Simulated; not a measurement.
All-electron atom: the thorium ion Th3+ in [Rn] 5f1. All-electron calculation, scalar-relativistic Kohn-Sham, PBEsol, spin-polarised, spherical densities, point nucleus; open shells are filled with parallel spins first (spin-orbit coupling, left out, can overturn this in heavy ions). Program: a radial shooting solver on a logarithmic mesh with Libxc functionals.

Local quantities along the radius. ELF = 1/(1 + alpha^2) is the electron localisation function; alpha = (tau - tau_W)/tau_unif compares the Pauli kinetic energy density with that of the uniform gas (summed over spins). tau is taken from the large components.

```
   r/bohr * ELF (the largest magnitude, 1, reaches the edge; | marks zero)
 0.000747 |                                                      *
 0.001004 |                                                      *
 0.001339 |                                                      *
 0.001801 |                                                      *
 0.002421 |                                                      *
 0.003255 |                                                      *
 0.004377 |                                                      *
 0.005837 |                                                     *
 0.007848 |                                                    *
  0.01055 |                                             *
  0.01419 |                             *
  0.01907 |                  *
  0.02544 |                       *
   0.0342 |                                    *
  0.04598 |                                       *
  0.06182 |                          *
  0.08245 |                   *
   0.1109 |                                  *
    0.149 |                                   *
   0.2004 |                *
   0.2694 |                              *
   0.3593 |                                      *
   0.4831 |                    *
   0.6495 |                         *
   0.8733 |                                  *
    1.174 |                   *
    1.566 |                             *
    2.105 |                                      *
    2.831 |                    *
    3.806 |*
    5.117 *
```

On this mesh the ELF has minima near r = 0.019, 0.082, 0.20, 0.56, 1.2 bohr, which separate the shells, and maxima near 0.040 (0.74), 0.13 (0.71), 0.36 (0.70), 0.75 (0.64), 2.1 (0.70).

Self-consistent cycle (total energy in hartree, residual of the potential): 1: -26416.81231, 2e+01; 2: -26435.88988, 1e+01; 3: -26440.02957, 1e+00; 4: -26439.70146, 5e-01; 5: -26439.73192, 1e-01; 6: -26439.74070, 2e-02; 7: -26439.74097, 6e-03; 8: -26439.74096, 1e-03; 9: -26439.74097, 2e-05; 10: -26439.74097, 6e-06; 11: -26439.74097, 5e-06; 12: -26439.74097, 5e-08; 13: -26439.74097, 2e-08; 14: -26439.74097, 2e-09.

Time and hardware: the run behind this took 0.47 s of wall time on one thread (processor not recorded).
